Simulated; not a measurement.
## Two structures, one formula

The two ends of one reaction step of CH₆O₂SSi, closed shell (PBE0-D4/def2-TZVP).

A:

```xyz
11
angstrom
H 1.3394 1.3789 0.8366
Si 0.6825 0.9917 -0.4272
C -0.9956 0.0773 -0.0692
S -2.3869 0.9785 -0.7061
O -1.1297 -0.9746 0.5107
H 0.5745 -1.5250 1.0378
O 1.5286 -1.3443 1.0417
H 1.5183 0.1764 -1.3341
H 0.2460 2.2165 -1.1539
H -3.3073 0.0887 -0.2870
H 1.9303 -2.0640 0.5507
```

B:

H1  (1.613, -0.332, 1.355)
Si2  (0.587, 1.332, -0.427)
C3  (-0.901, 0.239, -0.301)
S4  (-2.457, 0.910, -0.618)
O5  (-0.928, -0.976, 0.190)
H6  (-0.013, -1.235, 0.492)
O7  (1.488, -1.283, 1.199)
H8  (1.499, 0.463, -1.248)
H9  (0.078, 2.400, -1.342)
H10  (-3.171, 0.013, 0.095)
H11  (2.204, -1.530, 0.606)
(Å)

Program: an electronic-structure code. Basis: def2-TZVPP. Cores are frozen in the correlated methods. B3LYP uses VWN-RPA correlation.

(1) Which structure is lower at CCSD(T), and by how much? (To be estimated.)

No T1 diagnostic of these runs exceeds 0.021. The restricted Hartree–Fock reference is unstable towards an unrestricted one at one or more of these structures.

Results:

(1) Computed: A, by 137.9 kJ/mol (electronic energy, against the other). By their contacts, A is a complex of CH₄OSSi ([O][C]([SiH3])[SH]) + H₂O and B is a complex of CH₄OSSi ([OH][C]([SiH2])[SH]) + H₂O.

All methods give the same order:

```json
{"method": "SPW92", "E(B) − E(A) (kJ/mol)": "83.6"}
{"method": "PBE-D4", "E(B) − E(A) (kJ/mol)": "107.3"}
{"method": "BLYP-D4", "E(B) − E(A) (kJ/mol)": "121.4"}
{"method": "r2SCAN-D4", "E(B) − E(A) (kJ/mol)": "119.7"}
{"method": "B97M-V", "E(B) − E(A) (kJ/mol)": "117.4"}
{"method": "PBE0-D4", "E(B) − E(A) (kJ/mol)": "118.3"}
{"method": "B3LYP-D4", "E(B) − E(A) (kJ/mol)": "129.1"}
{"method": "r2SCAN0-D4", "E(B) − E(A) (kJ/mol)": "126.3"}
{"method": "BHLYP-D4", "E(B) − E(A) (kJ/mol)": "144.2"}
{"method": "CAM-B3LYP-D4", "E(B) − E(A) (kJ/mol)": "139.5"}
{"method": "wB97X-V", "E(B) − E(A) (kJ/mol)": "148.1"}
{"method": "wB97M-V", "E(B) − E(A) (kJ/mol)": "136.2"}
{"method": "B2PLYP", "E(B) − E(A) (kJ/mol)": "138.0"}
{"method": "PBE-QIDH", "E(B) − E(A) (kJ/mol)": "134.2"}
{"method": "RPA on PBE", "E(B) − E(A) (kJ/mol)": "135.6"}
{"method": "HF", "E(B) − E(A) (kJ/mol)": "178.8"}
{"method": "MP2", "E(B) − E(A) (kJ/mol)": "146.9"}
{"method": "CCSD", "E(B) − E(A) (kJ/mol)": "146.2"}
{"method": "CCSD(T)", "E(B) − E(A) (kJ/mol)": "137.9"}
```

Labels in which every atom is bracketed show which atoms are joined, not bond orders.

For scale, one of the runs: CCSD(T)/def2-TZVPP, 261 basis functions, launched by `dft run in.yaml --threads 8 --pin off --events-out ev --progress --plain --max-ram 19148MiB`. Time: 26 s of wall clock on 8 CPU threads of an AMD EPYC 9R45; the host was shared. Peak host memory: 6.2 GiB.
